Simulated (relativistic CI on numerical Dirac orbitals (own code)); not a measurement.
Cm⁷¹⁺: q coefficients and field-shift factors

Method of calculation: Dirac-Coulomb-Breit CI, orbitals from a KLI potential per configuration, derivatives by finite differences, unscaled Slater integrals, QED left out (own radial code, finite nucleus).

CI space (outside the closed core [Ne]): 3s2 3p6 3d7, 3s2 3p5 3d8, 3s2 3p4 3d9, 3s 3p6 3d8, 3p6 3d9, 3s 3p5 3d9, 3s2 3p6 3d6 4s, 3s2 3p6 3d6 4p. Levels of other configurations are missing.

With x = (α/α₀)² − 1 an excitation energy changes as ω = ω₀ + qx; K = 2q/ω₀ is the relative enhancement. Terms are leading LS components, so labels can repeat. The field-shift factor is F = δν/δ⟨r²⟩ for the transition from the lowest level.

Lowest level 3s2 3p6 3d7 4F_9/2.

```csv
Level,ω₀ (cm⁻¹),q (cm⁻¹),K,F (GHz/fm²)
3s2 3p6 3d7 2P_3/2,153925,24840,0.323,0.114
3s2 3p6 3d7 2D_5/2,246759,36980,0.3,5.49
3s2 3p6 3d7 4F_7/2,1878404,1.988e+06,2.12,180
3s2 3p6 3d7 4F_9/2,1941239,1.965e+06,2.02,180
3s2 3p6 3d7 4P_3/2,1998249,2.004e+06,2.01,182
3s2 3p6 3d7 4P_5/2,2026427,2.004e+06,1.98,182
3s2 3p6 3d7 2H_11/2,2031931,1.952e+06,1.92,182
3s2 3p6 3d7 2P_1/2,2032503,1.997e+06,1.97,179
3s2 3p6 3d7 2F_7/2,2130960,1.985e+06,1.86,183
3s2 3p6 3d7 2F_5/2,2172554,1.986e+06,1.83,183
3s2 3p6 3d7 2D_3/2,2394678,2.011e+06,1.68,189
3s2 3p6 3d7 4F_5/2,3830518,3.971e+06,2.07,360
3s2 3p6 3d7 4P_3/2,3885755,3.983e+06,2.05,359
3s2 3p6 3d7 2H_9/2,3920485,3.942e+06,2.01,361
3s2 3p6 3d7 4P_1/2,3947033,3.978e+06,2.02,357
3s2 3p6 3d7 2G_7/2,3949960,3.946e+06,2,359
3s2 3p6 3d7 2D_5/2,4248322,3.984e+06,1.88,367
3s2 3p5 3d8 4G°_11/2,5837705,2.319e+06,0.794,356
3s2 3p6 3d7 2D_3/2,5858637,5.962e+06,2.04,539
3s2 3p5 3d8 2D°_5/2,5976757,2.339e+06,0.783,348
3s2 3p5 3d8 2F°_7/2,5991431,2.339e+06,0.781,346
3s2 3p5 3d8 4F°_9/2,6054911,2.329e+06,0.769,358
3s2 3p5 3d8 2P°_1/2,6203316,2.359e+06,0.76,362
```

At this charge energies of transitions that change n are usually good to better than 1 %, and those within a shell (Δn = 0) to a few per cent.
